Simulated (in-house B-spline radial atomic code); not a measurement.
Configurations of Fr8+, with energies counted from [Xe] 4f14 5d10 6s1. Method: Dirac-Hartree-Fock, average of configuration, Fermi nucleus of rms radius 5.6951 fm. Calculated with an all-electron radial atomic-structure program (B-spline basis). Energies include first-order Breit, QED and recoil terms.

Occupations are held fixed; configurations that lie above the ionisation limit could autoionise.

| configuration | E - E(ref) (eV) | highest orbital | its <r> (bohr) |
| --- | --- | --- | --- |
| [Xe] 4f14 5d10 7s1 | 54.422 | 7s1/2 | 2.839 |
| [Xe] 4f14 5d10 (8p1/2)1 | 81.706 | 8p1/2 | 4.687 |
| [Xe] 4f14 (5d3/2)4 (5d5/2)5 (5g7/2)1 6s1 | 117.04 | 5g7/2 | 2.859 |
| [Xe] 4f14 (5d3/2)3 (5d5/2)6 6s1 (6g7/2)1 | 135.84 | 6g7/2 | 4.599 |
| [Xe] (4f5/2)5 (4f7/2)8 5d10 6s1 (10p1/2)1 | 348.59 | 10p1/2 | 8.864 |
| [Kr] (4d3/2)4 (4d5/2)5 4f14 5s2 5p6 5d10 6s1 (6f5/2)1 | 631.69 | 6f5/2 | 2.985 |

(1) Order these further configurations by energy, lowest first.
A. [Xe] (4f5/2)6 (4f7/2)7 5d10 6s1 (8p3/2)1
B. [Xe] (4f5/2)6 (4f7/2)7 5d10 6s1 (7d3/2)1
C. [Kr] 4d10 4f14 5s2 (5p1/2)1 (5p3/2)4 5d10 6s1 (6f5/2)1
D. [Kr] 4d10 4f14 5s2 (5p1/2)2 (5p3/2)3 5d10 6s1 (6d3/2)1
E. [Xe] (4f5/2)5 (4f7/2)8 5d10 6s1 (9g9/2)1

(2) How far above the reference does [Xe] 4f14 (5d3/2)3 (5d5/2)6 6s1 (6f5/2)1 lie?

Results:

(1) D (176.8 eV), C (238.13 eV), B (315.07 eV), A (324.2 eV), E (355.08 eV).

(2) 117.17 eV; its least bound orbital is 6f5/2 with <r> = 3.021 bohr.

Time and hardware: 13 timed runs behind this took 1.2 to 1.5 s of wall time each (median 1.2 s), on one thread (processor not recorded).
